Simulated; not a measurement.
The numbers below are computed, except where a source is named.
How relativity changes the ionisation of neutral thorium ([Rn] 6d2 7s2) to Th+ ([Rn] 6d1 7s2). Spin-unpolarised spherical Kohn-Sham, PBE, point nucleus unless stated (finite: rms radius 5.7848 fm), a radial shooting solver on a logarithmic mesh with Libxc functionals. A level marked "c x" has the speed of light scaled by that factor and shares open shells by 2j + 1; other Dirac levels either fill j = l - 1/2 first or share by 2j + 1.

level	E(Th) (hartree)	E(Th+) (hartree)	IE (eV)	HOMO	<r> HOMO (bohr)
non-rel.	-24363.5755	-24363.2844	7.921	7s	4.628
scalar-rel.	-26447.6134	-26447.3855	6.201	6d	3.148
scalar-rel., finite nucleus	-26433.4643	-26433.2362	6.208	6d	3.147
Dirac, 2j+1 shares	-26536.5225	-26536.2951	6.188	6d5/2	3.233
Dirac, low j first	-26536.5452	-26536.3090	6.428	6d3/2	3.082
Dirac, 2j+1 shares, finite nucleus	-26522.1170	-26521.8894	6.195	6d5/2	3.231
Dirac, c x 1.25	-25622.9542	-25622.7032	6.831	6d5/2	3.077
Dirac, c x 10	-24380.6765	-24380.3860	7.904	7s1/2	4.623

NIST Atomic Spectra Database: 6.307 eV (measured). The relativistic part of the total energy of Th is -2159 hartree (Dirac, 2j+1 shares, finite nucleus), 8.9 % of the non-relativistic value. Spin polarisation and multiplet splitting of open shells are left out at every level.

Beside tabulated values, note that relativity, absent from the non-relativistic runs, is large for the heavy elements, and spin-unpolarised runs miss the spin-polarisation part of the exchange energy of open shells, and scalar-relativistic runs lack spin-orbit coupling.

Time and hardware: 16 timed runs behind this took 0.12 to 0.21 s of wall time each (median 0.18 s), on one thread (processor not recorded).
